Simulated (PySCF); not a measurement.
**Partial charges of Fe(TeMe2)(CO)4**

Species: Fe(TeMe2)(CO)4, C₆H₆FeO₄Te (singlet state).
Geometry (PBE0-D3(BJ)/def2-SVP, Å), atoms numbered from 1 in this order:
```xyz
18
C6H6FeO4Te angstrom
Fe     0.403    0.603   -1.234
Te     0.297    0.563    1.299
C      0.893   -1.448    1.743
C     -1.781    0.206    1.689
H      0.296   -2.134    1.130
H      0.753   -1.646    2.813
H      1.954   -1.533    1.475
H     -2.114   -0.646    1.083
H     -1.922    0.010    2.760
H     -2.325    1.112    1.393
C      0.461    0.628   -2.990
O      0.494    0.640   -4.134
C      2.167    0.466   -1.111
O      3.311    0.364   -1.043
C     -0.319    2.226   -1.190
O     -0.789    3.275   -1.175
C     -0.595   -0.858   -1.237
O     -1.240   -1.813   -1.194
```

Density: PBE0/pcSseg-1 (pcSseg-2 on Fe, def2-TZVP on Te) (PySCF); schemes: Mulliken and ESP-fitted. Isolated species at its PBE0-D3(BJ)/def2-SVP geometry, gas phase. Atoms past krypton carry effective core potentials; spin–orbit coupling is left out.

**Question.** Atoms with like bonding are taken together and averaged. Which atoms carry the lowest charge in the Mulliken and ESP-fitted schemes?

**Answer.** All schemes agree: Mulliken Fe1 (-1.454); ESP-fitted Fe1 (-1.913).

**Question.** For which atoms does the sign change between the 2 schemes (beyond +0.03 e in one, beyond −0.03 e in another)?

**Answer.** For none.

**Question.** Tabulate the Mulliken and ESP-fitted charges.

**Answer.** In e; atoms taken as equivalent share a row and are averaged (×n: the atom named and its like, n in all):

```json
{"atom": "Fe1", "environment": "iron bonded to 4 C and Te", "Mulliken": "-1.454", "ESP-fitted": "-1.913"}
{"atom": "Te2", "environment": "tellurium bonded to 2 C and Fe", "Mulliken": "+0.225", "ESP-fitted": "+0.399"}
{"atom": "C3/C4", "environment": "carbon bonded to Te and 3 H", "Mulliken": "-0.336", "ESP-fitted": "-0.609"}
{"atom": "H5 (×6)", "environment": "hydrogen on C3", "Mulliken": "+0.161", "ESP-fitted": "+0.217"}
{"atom": "C11/C13/C15/C17", "environment": "carbon bonded to Fe and O", "Mulliken": "+0.476", "ESP-fitted": "+0.680"}
{"atom": "O12/O14/O16/O18", "environment": "oxygen bonded to C", "Mulliken": "-0.242", "ESP-fitted": "-0.322"}
```

Mean size of the charges over all atoms: ESP-fitted 0.491 e, Mulliken 0.344 e. Each set sums to the total charge, 0, to within 0.001 e. The ESP scheme is a least-squares fit of atom-centred charges to the potential on four shells outside the van der Waals surface, with the total charge fixed. The Mulliken scheme counts on each atom the diagonal of the density matrix times the overlap matrix over that atom's basis functions.

Some averages cover members that differ in this geometry: C11/C13/C15/C17, ESP-fitted +0.594 to +0.713; O12/O14/O16/O18, ESP-fitted -0.350 to -0.273; C11/C13/C15/C17, Mulliken +0.448 to +0.523; C3/C4, ESP-fitted -0.630 to -0.588 e.

**Question.** How many electrons does the Mulliken scheme count on C4?

**Answer.** Its own charge is -0.337 e, so Z − q = 6.337.

**Question.** Sum the charges by element, for elements with more than one atom.

**Answer.** 
```tsv
element	atoms	Mulliken	ESP-fitted
C	6	+1.231	+1.502
H	6	+0.966	+1.299
O	4	-0.968	-1.288
```

Time and hardware: the PySCF run behind this (18 atoms in its input) took 2.9 min of wall time on one thread of Arm Neoverse V2, with a peak memory of 1.6 GiB. The host was shared, so the time is rough.
